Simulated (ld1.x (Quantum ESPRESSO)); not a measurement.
**PBE ultrasoft dataset for osmium, scalar-relativistic all-electron reference.**

ld1.x (Quantum ESPRESSO) 7.5 input, shortened:

```
&input
   title='Os', zed=76., rel=1, dft='PBE', iswitch=3,
   config='[Xe] 4f14 5d6 6s2 6p0'
 /
 &inputp
   pseudotype=3, tm=.true., lloc=-2, rcloc=2.70,
   nlcc=.true.,
   which_augfun='PSQ', rmatch_augfun=0.50
 /
8
6S  1  0   2.00   0.00  1.70  2.00  0.0
6S  1  0   0.00  -0.10  1.70  2.00  0.0
6P  2  1   0.00   0.00  2.95  3.30  0.0
6P  2  1   0.00   0.70  2.95  3.30  0.0
5D  3  2   6.00   0.00  1.95  2.50  0.0
5D  3  2   0.00   1.40  1.95  2.50  0.0
4F  4  3  14.00   0.00  0.70  0.80  0.0
4F  4  3   0.00  -3.50  0.70  0.80  0.0
 &test
   configts(1)='4f14 5d6 6s2 6p0'
 /
```

All-electron outer shells of the reference configuration (PBE, scalar-relativistic, ld1.x):

| shell | level (eV) | outermost node (bohr) | outermost maximum (bohr) |
| --- | --- | --- | --- |
| 5s | -91.55 | 0.51 | 0.91 |
| 4f | -51.98 | – | 0.40 |
| 5p | -50.84 | 0.55 | 1.03 |
| 5d | -6.25 | 0.60 | 1.36 |
| 6s | -6.15 | 1.20 | 2.48 |
| 6p | -1.27 | 1.44 | 3.56 |

Is a potential produced?

No. ld1.x (Quantum ESPRESSO) 7.5 stopped with "find_q: too many iterations": no Bessel wave vectors were found that match the logarithmic derivative at the chosen radius.

Run time: the calculation behind this lasted 0.17 s of wall time on one thread (processor not recorded).
